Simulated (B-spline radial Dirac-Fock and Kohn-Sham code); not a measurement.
**X-ray scattering factor of V**

System: neutral vanadium, 1s2 2s2 2p6 3s2 3p6 3d2 4s2 4p1 (an excited configuration).

Level of theory: configuration-average Dirac-Fock orbitals; an atomic code on a B-spline grid. f₀ is the Fourier transform of the spherical electron density, S the Waller-Hartree incoherent function, and s = sin θ/λ. The electron scattering factor follows from the Mott-Bethe formula f_e = 0.023934 Å⁻¹·(Z − f₀)/s².

```
s (Å⁻¹)      f₀       S  f_e (Å)
      0  23.000   0.000        –
   0.06  21.714   1.715    8.550
   0.08  20.932   2.577    7.735
   0.09  20.524   2.982    7.315
   0.11  19.716   3.719    6.496
   0.14  18.578   4.656    5.399
   0.17  17.557   5.472    4.508
   0.21  16.337   6.490    3.616
   0.26  14.948   7.712    2.851
   0.32  13.397   9.066    2.244
   0.39  11.762  10.456    1.768
   0.48  10.029  11.978    1.347
   0.58   8.625  13.356    1.023
   0.71   7.446  14.716    0.738
   0.88   6.497  15.995    0.510
   1.07   5.683  17.099    0.362
   1.32   4.662  18.292    0.252
   1.61   3.582  19.368    0.179
   1.98   2.556  20.312    0.125
   2.43   1.832  21.016    0.086
   2.97   1.419  21.530    0.059
   3.65   1.175  21.963    0.039
   4.47   0.981  22.330    0.026
```

f₀ starts at the number of electrons, 23, and has fallen to half at s ≈ 0.40 Å⁻¹. The sum of ⟨r²⟩ over the electrons is 56.14 bohr². It fixes the forward electron scattering factor, f_e(0) = (a₀/3)Σ⟨r²⟩ = 9.903 Å.

Values without a named source are computed, but for edge energies of neutral atoms, which are taken from tables.
